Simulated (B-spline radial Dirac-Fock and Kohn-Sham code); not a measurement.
# Ionisation of each subshell: Pu⁴¹⁺

System: Pu⁴¹⁺, [Kr] 4d10 4f7; nuclear rms radius 5.8948 fm (A = 244).

The run's input, task.json:

```json
{"items": [{
  "Z": 94,
  "q": 41,
  "cfg": [[1, 0, 2], [2, 0, 2], [2, 1, 6], [3, 0, 2], [3, 1, 6], [3, 2, 10], [4, 0, 2], [4, 1, 6], [4, 2, 10], [4, 3, 7]],
  "A": 244,
  "rrms": 5.8948,
  "do": ["binding"]
}]}
```

Launch: `python xray_run.py task.json out`

Calculated with a radial B-spline solver, using Dirac-Fock ΔSCF + Breit + QED. Correlation and solid-state effects are left out. Energies are counted from the vacuum level.

All terms are in eV, carry their sign (relaxation lowers the binding energy) and add up to the binding energy; ⟨r⟩ is the mean radius of the orbital in the initial state.

```
  subshell  −ε (Koopmans)  relaxation    Gaunt  retardation  self-energy  vacuum polarisation  binding energy  ⟨r⟩ (bohr)
    K (1s)       124332.8      -81.72  -572.90        55.48      -372.79                96.00        123456.8       0.013
   L1 (2s)        24927.6      -39.87   -71.43         5.66       -61.91                15.42         24775.5       0.055
L2 (2p1/2)        24089.3      -45.67  -119.76        11.34        -6.14                 1.97         23931.0       0.044
L3 (2p3/2)        19821.4      -39.37   -75.52        18.13        -5.79                -0.44         19718.4       0.055
   M1 (3s)         7609.7      -15.25   -15.11         1.25       -14.72                 3.66          7569.5       0.142
M2 (3p1/2)         7230.6      -16.64   -24.77         1.96        -1.89                 0.53          7189.8       0.133
M3 (3p3/2)         6222.8      -13.90   -15.41         3.83        -1.62                -0.13          6195.6       0.151
M4 (3d3/2)         5632.2      -16.95   -11.42         1.14         0.84                -0.15          5605.7       0.131
M5 (3d5/2)         5431.5      -16.00    -8.26         1.24         0.34                -0.14          5408.7       0.136
   N1 (4s)         3075.4       -3.02    -4.41         0.42        -4.31                 1.08          3065.2       0.299
N2 (4p1/2)         2901.5       -3.21    -6.98         0.59        -0.54                 0.16          2891.5       0.296
N3 (4p3/2)         2607.6       -2.46    -4.24         1.14        -0.47                -0.04          2601.6       0.326
N4 (4d3/2)         2331.4       -2.77    -2.88         0.33         0.22                -0.04          2326.3       0.317
N5 (4d5/2)         2275.0       -2.52    -2.02         0.37         0.08                -0.04          2270.9       0.326
 N6,7 (4f)         1931.9       -3.11    -0.56         0.08         0.17                -0.03          1928.5       0.305
```

For the deepest level, K (1s), the Breit terms make up -0.419 % of the binding energy, QED -0.224 % and orbital relaxation -0.066 %.

Spin-orbit splittings: 2p 4212.6 eV, 3p 994.2 eV, 3d 197.0 eV, 4p 290.0 eV, 4d 55.42 eV.

Going to the tabulated ground configuration of the next ion removes an electron from N6,7 (4f), computed at 1928.5 eV. NIST lists 1890 ± 90 eV as the ionisation energy of this species (theoretical), -38.50 eV from the computed value, within the stated uncertainty.
